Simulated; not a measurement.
Reactions of CH8AlGaOSi, SMILES `[CH3][AlH][O][SiH2][GaH2]`.

Computed with an electronic-structure code on PBE0-D4/def2-TZVP structures; ΔE is electronic, products minus reactants. CCSD(T)/CBS is the MP2 limit (def2-TZVPP, def2-QZVPP) plus CCSD(T) − MP2 in def2-TZVPP, frozen cores. This one scheme is used for every species. DFT in def2-TZVPP. For Ga outer-core shells are correlated without core-valence functions, which leaves a few kJ/mol of doubt a bond. Scalar relativity is left out up to krypton. One conformer a species, not always the lowest. Close contacts that the SMILES don't draw, and that count in the energies: Ga···O 2.21 Å in `OB[NH][GaH2]`.

```json
{"reaction": "`[CH3][AlH][O][SiH2][GaH2]` + `NBO` → `OB[NH][GaH2]` + `[CH3][AlH][O][SiH3]`", "CCSD(T)/CBS(def2) (kJ/mol)": "-38"}
{"reaction": "`[CH3][AlH][O][SiH2][GaH2]` + CH₃SH → `C[S][GaH2]` + `[CH3][AlH][O][SiH3]`", "CCSD(T)/CBS(def2) (kJ/mol)": "?"}
{"reaction": "`[CH3][AlH][O][SiH2][GaH2]` + `N#C[SiH](F)F` → `N#C[SiH2][GaH2]` + `[CH3][AlH][O][SiH](F)F`", "CCSD(T)/CBS(def2) (kJ/mol)": "-67"}
{"reaction": "`[CH3][AlH][O][SiH2][GaH2]` + `CN[SiH3]` → `C[NH][GaH2]` + `[CH3][AlH][O][SiH2][SiH3]`", "CCSD(T)/CBS(def2) (kJ/mol)": "?"}
{"reaction": "`[CH3][AlH][O][SiH2][GaH2]` + `C=C(C)F` → `C=[C](F)[GaH2]` + `[CH3][AlH][O][SiH2]C`", "CCSD(T)/CBS(def2) (kJ/mol)": "-18"}
{"reaction": "`[CH3][AlH][O][SiH2][GaH2]` + `[AlH2][SiH2]C[SiH3]` → `[AlH2][SiH2][SiH2][GaH2]` + `[CH3][AlH][O]C[SiH3]`", "CCSD(T)/CBS(def2) (kJ/mol)": "199"}
{"reaction": "`[CH3][AlH][O][SiH2][GaH2]` + `C[SiH3]` → `[CH3][AlH][O][SiH3]` + `[SiH3][CH2][GaH2]`", "CCSD(T)/CBS(def2) (kJ/mol)": "1"}
{"reaction": "`[CH3][AlH][O][SiH2][GaH2]` + `FC([SiH3])B[SiH3]` → `[CH3][AlH][O][SiH2][SiH3]` + `F[CH]([GaH2])B[SiH3]`", "CCSD(T)/CBS(def2) (kJ/mol)": "?"}
{"reaction": "`[CH3][AlH][O][SiH2][GaH2]` + `C#C[SiH2]O` → `C#C[SiH2][GaH2]` + `[CH3][AlH][O][SiH2]O`", "CCSD(T)/CBS(def2) (kJ/mol)": "-31"}
{"reaction": "`[CH3][AlH][O][SiH2][GaH2]` + `C[SiH2]C` → `[CH3][AlH][O][SiH2]C` + `C[SiH2][GaH2]`", "CCSD(T)/CBS(def2) (kJ/mol)": "-13"}
```

Task: Fill in the missing values. (An estimate is asked.)

Result: The calculation gave: `[CH3][AlH][O][SiH2][GaH2]` + CH₃SH → `C[S][GaH2]` + `[CH3][AlH][O][SiH3]`: -97.9 kJ/mol; `[CH3][AlH][O][SiH2][GaH2]` + `CN[SiH3]` → `C[NH][GaH2]` + `[CH3][AlH][O][SiH2][SiH3]`: -7.5 kJ/mol; `[CH3][AlH][O][SiH2][GaH2]` + `FC([SiH3])B[SiH3]` → `[CH3][AlH][O][SiH2][SiH3]` + `F[CH]([GaH2])B[SiH3]`: -33.6 kJ/mol.

Largest T1 diagnostic: 0.015, for `C[NH][GaH2]`.

Wall times of runs on species here (6 to 14 atoms): PBE0-D4/def2-TZVPP single point (27 runs), 0.35 to 6 s each on 2 to 4 threads, plus one NVIDIA H100 GPU for one of the runs; MP2/def2-QZVPP single point (21 runs), 8.5 to 41 s each on 2 to 4 threads, plus one NVIDIA H100 GPU for one of the runs; PBE0-D4/def2-TZVP relaxation (27 runs), 2.7 s to 3.2 min each on 2 to 4 threads, plus one NVIDIA H100 GPU for one of the runs; PBE0-D4/def2-TZVP vibrational analysis (20 runs), 7.5 s to 4 min each on 2 to 4 threads, plus one NVIDIA H100 GPU for one of the runs. They ran on various AMD EPYC, Arm Neoverse and Intel Xeon processors (where recorded). Some hosts and some GPUs were shared, so the times are rough. The program was a development build.
